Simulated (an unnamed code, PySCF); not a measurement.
C3H7ClSi, SMILES C[SiH2]/C=C/Cl. Atoms are numbered in the order given.

```xyz
12

C     -2.8484     0.4088    -0.7780
Si    -1.3959    -0.7817    -0.7821
C     -0.0612    -0.2228     0.4043
C      1.1696     0.0840    -0.0112
Cl     2.4412     0.6188     1.0313
H     -3.2924     0.4798     0.2270
H     -3.6327     0.0711    -1.4729
H     -2.5265     1.4164    -1.0821
H     -0.7813    -0.8643    -2.1444
H     -1.8691    -2.1469    -0.3900
H     -0.2778    -0.1297     1.4756
H      1.4902     0.0241    -1.0559
```

Coordinates come from a PBE0-D3(BJ)/def2-SVP optimisation. The structure was generated by enumeration; whether it is a known compound was not checked. Other conformers were not sampled.

Two levels are set side by side: PBE-D3(BJ)/def2-SVP (unnamed code) and PBE0-D3(BJ)/def2-SVP (unnamed code). Each level has its own optimised geometry; the coordinates shown are those of the second. Frequencies come from the Hessian of PySCF at each geometry. Differences are taken from unrounded values.

| quantity | PBE0-D3(BJ) |
|---|---|
| mean bond length (Å) | 1.391 |
| bond C1–Si2 (Å) | 1.878 |
| bond Si2–C3 (Å) | 1.871 |
| bond C3–C4 (Å) | 1.335 |
| bond C4–Cl5 (Å) | 1.729 |
| bond C1–H6 (Å) | 1.101 |
| bond C1–H7 (Å) | 1.101 |
| bond C1–H8 (Å) | 1.101 |
| bond Si2–H9 (Å) | 1.497 |
| bond Si2–H10 (Å) | 1.497 |
| bond C3–H11 (Å) | 1.097 |
| bond C4–H12 (Å) | 1.094 |
| highest harmonic wavenumber (cm⁻¹) | 3212 |
| mean harmonic wavenumber (cm⁻¹) | 1278 |
| zero-point energy (kcal/mol) | 54.80 |

### Question
What does PBE-D3(BJ) give, and how far is it from PBE0-D3(BJ)? (The exact figures need the calculation; the answer reports its results.)

### Answer

```tsv
quantity	PBE-D3(BJ)	PBE-D3(BJ) minus PBE0-D3(BJ)
mean bond length (Å)	1.401	0.010
bond C1–Si2 (Å)	1.890	0.012
bond Si2–C3 (Å)	1.879	0.008
bond C3–C4 (Å)	1.346	0.011
bond C4–Cl5 (Å)	1.743	0.013
bond C1–H6 (Å)	1.109	0.008
bond C1–H7 (Å)	1.109	0.008
bond C1–H8 (Å)	1.108	0.008
bond Si2–H9 (Å)	1.507	0.010
bond Si2–H10 (Å)	1.508	0.011
bond C3–H11 (Å)	1.105	0.008
bond C4–H12 (Å)	1.103	0.008
highest harmonic wavenumber (cm⁻¹)	3116	-96
mean harmonic wavenumber (cm⁻¹)	1236	-42
zero-point energy (kcal/mol)	53.02	-1.78
```

GGA bonds tend to be longer and softer than those of functionals with exact exchange. Differences between two approximate levels are no errors against the true value.
